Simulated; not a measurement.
Ionisation of the curium ion Cm+, [Rn] 5f7 7s2, to [Rn] 5f8 as the strength of local exchange is varied. All-electron calculation, scalar-relativistic Kohn-Sham, Slater X-alpha exchange (alpha = 2/3 is LDA exchange), no correlation, spin-polarised, spherical densities, point nucleus; open shells are filled with parallel spins first (spin-orbit coupling, left out, can overturn this in heavy ions). Program: a radial shooting solver on a logarithmic mesh with Libxc functionals.

alpha  E(Cm+) (hartree)  exchange (hartree)  IE (eV)  -e of the level emptied (eV)  <r> of it (bohr)
0.62        -31166.0165           -450.2142   12.265                    9.149 (7s)             3.617
0.667       -31200.4683           -484.8990   12.079                    9.439 (7s)             3.584
0.69        -31217.3421           -501.9007   11.982                    9.583 (7s)             3.567
0.761       -31269.4904           -554.5015   11.654                   10.036 (7s)             3.518
0.958       -31414.6549           -701.3758   10.549                   11.355 (7s)             3.388

NIST Atomic Spectra Database: 12.4 +/- 0.4 eV (semi-empirical). The central value is not met in this range of alpha. Open shells are spherical and high-spin; term and fine-structure splittings are not resolved. Spin-orbit splitting is averaged out at the scalar-relativistic level.

Run times: 10 timed runs behind this took 0.43 to 0.45 s of wall time each (median 0.44 s), on one thread (processor not recorded).
